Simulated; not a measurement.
Coupled-cluster diagnostics for W(NMe)2F2 (C₂H₆F₂N₂W).

Geometry of the singlet (PBE0-D4/def2-SVP):

Cartesian coordinates in Å:
```
W -0.7282 -0.9485 0.9272
N 0.7374 -1.2929 0.0526
C 1.8522 -1.1180 -0.8058
H 2.7950 -1.2265 -0.2425
H 1.8491 -1.8811 -1.6032
H 1.8541 -0.1234 -1.2857
N -1.2063 0.6816 0.5458
C -1.1934 1.9760 -0.0325
H -2.1227 2.1547 -0.6004
H -1.1266 2.7495 0.7518
H -0.3412 2.1142 -0.7211
F -0.3056 -0.9915 2.7644
F -2.0638 -2.0942 0.2495
```

In the def2 sets W takes a core potential; there is no spin–orbit coupling. Correlated methods freeze 6 core orbitals; core or outer-core shells of W are correlated, in sets that lack core-valence functions.

Task: Estimate the CCSD(T) correlation energy, the shares of MP2 and (T), T1 and the reference's ⟨S²⟩ for: charge 0, singlet, own geometry in def2-SVP; charge 1, doublet, vertical in def2-SVP; and the rough time on 4 threads of Arm Neoverse V1 on a shared host.

Result: 
```csv
state,basis,correlation (eV),MP2 share (%),(T) share (%),T1,⟨S²⟩ (pure),wall time,remarks
"charge 0, singlet, own geometry",def2-SVP,-38.647,97.6,4.0,0.018,0.00 (0.00),68 s,–
"charge 1, doublet, vertical",def2-SVP,-37.405,93.4,3.9,0.038,1.26 (0.75),5.5 min,spin-contaminated
```
Customary marks for T1 are 0.02 (closed shells), 0.045 (open shells) and about 0.05 (3d metals). T1 exceeds 0.02 in 1 of 2 rows and 0.045 in 0; the higher it lies, the less the single-reference result can be trusted.
